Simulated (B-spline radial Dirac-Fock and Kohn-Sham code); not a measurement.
## The L2-M45M45 Auger spectrum of Cf⁴⁺

System: californium as Cf⁴⁺ in the configuration [Rn] 5f8.

The computed values come from a radial finite-basis atomic code: Dirac-Fock (average of configuration) total-energy differences with a finite nucleus, the Breit interaction including its frequency dependence, and self-energy and vacuum-polarisation corrections. The two-hole levels come from diagonalising the Coulomb interaction among the jj configurations; intensities are independent-particle Coulomb rates. Kinetic energies are from the vacuum level. No correlation. Open outer shells are spectators and are not coupled to the holes.

```
kinetic energy (eV)  J  leading jj holes (weight)  leading LS term (weight)
            15936.7  0                M4M4 (1.00)                ³P0 (0.56)
            15969.6  2                M4M4 (1.00)                ³F2 (0.64)
            16194.9  4                M4M5 (1.00)                ¹G4 (0.83)
            16195.9  1                M4M5 (1.00)                ³P1 (1.00)
            16202.2  2                M4M5 (1.00)                ³P2 (0.51)
            16215.6  3                M4M5 (1.00)                ³F3 (1.00)
            16410.2  0                M5M5 (1.00)                ¹S0 (0.56)
            16438.4  2                M5M5 (1.00)                ¹D2 (0.49)
            16450.1  4                M5M5 (1.00)                ³F4 (0.83)
```

The intensity is shared as follows: 16194.9 eV 67.4 %, 15969.6 eV 17.8 %, 16215.6 eV 8.3 %, 15936.7 eV 1.8 %, 16438.4 eV 1.5 %, 16202.2 eV 1.3 %, 16195.9 eV 1.0 %, 16450.1 eV 0.7 %, 16410.2 eV 0.1 %.

The strongest line, by its leading LS label ¹G4, lies at 16194.9 eV. The mean weight of the leading component is 1.00 in jj and 0.71 in LS coupling, so jj labels describe these levels better.
